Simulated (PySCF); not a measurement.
Isomers of C6H9P, mass 112.044 u with the commonest isotopes. Computed with PySCF, PBE0-D3(BJ)/def2-SVP geometry optimisation, gas phase. One conformer each, none proved a minimum here; rigid rotors.

**Question.** Order these by rotational constant B, largest first.
A. `[CH2:1]=[CH:2][P:3]([CH3:4])[C:5]#[C:6][CH3:7]` with C1–C2–P3–C4 24°
B. `c1cc(C)c([pH]1)C`
C. `[CH:1]#[C:2][P:3]([CH3:4])[C:5](=[CH2:6])[CH3:7]` with C2–P3–C5–C6 -12°
D. `[CH2:1]=[CH:2][C@@H:3]1[PH:4][C@H:5]1[CH:6]=[CH2:7]` with C1–C2–C3–P4 -134°, P4–C5–C6–C7 -131°
E. `CC1=CP(C)C=C1`

**Answer.** B (2254 MHz), C (1726 MHz), E (1582 MHz), D (1350 MHz), A (1087 MHz).

**Question.** Order these by out-of-plane moment Σ m c² = (Ia + Ib − Ic)/2, largest first.
A. `[CH2:1]=[CH:2][C@@H:3]1[PH:4][C@H:5]1[CH:6]=[CH2:7]` with C1–C2–C3–P4 -134°, P4–C5–C6–C7 -131°
B. `CC1=C(C)PC=C1`
C. `[CH2:1]=[CH:2][P:3]([CH3:4])[C:5]#[C:6][CH3:7]` with C1–C2–P3–C4 24°
D. `Cc1ccp(C)c1`

**Answer.** C (32.84 u·Å²), D (25.43 u·Å²), A (20.53 u·Å²), B (5.14 u·Å²).

**Question.** Order these by dipole moment, largest first.
A. `[CH2:1]=[CH:2][C@@H:3]1[PH:4][C@H:5]1[CH:6]=[CH2:7]` with C1–C2–C3–P4 -134°, P4–C5–C6–C7 -131°
B. `[CH2:1]=[CH:2][P:3]([CH3:4])[C:5]#[C:6][CH3:7]` with C1–C2–P3–C4 24°
C. `CC1=CP(C)C=C1`

**Answer.** B (1.49 D), C (1.13 D), A (0.85 D).

```tsv
SMILES	point group	Ia (u·Å²)	Ib (u·Å²)	Ic (u·Å²)	κ	μa (D)	μb (D)	μc (D)
C=C[C@@H]1P[C@H]1C=C	–	153.73	374.36	487.03	-0.72	0.21	0.67	0.49
Cc1ccp(C)c1	C1	108.25	319.47	376.85	-0.86	0.27	0.14	1.09
C=CP(C)C#CC	C1	127.74	464.74	526.80	-0.91	0.79	0.19	1.25
C#CP(C)C(=C)C	C1	160.80	292.73	402.39	-0.50	0.46	0.20	1.12
Cc1cc[pH]c1C	C1	163.75	224.16	377.64	0.05	1.06	0.11	0.59
```

Timing: 5 timed runs behind this (PBE0-D3(BJ)/def2-SVP geometry optimisation; inputs of 16 atoms) took 56 s to 2.3 min of wall time each (median 86 s), on one thread of various Arm Neoverse and Intel Xeon processors (where recorded). Some hosts were shared with other jobs, which can slow a run.
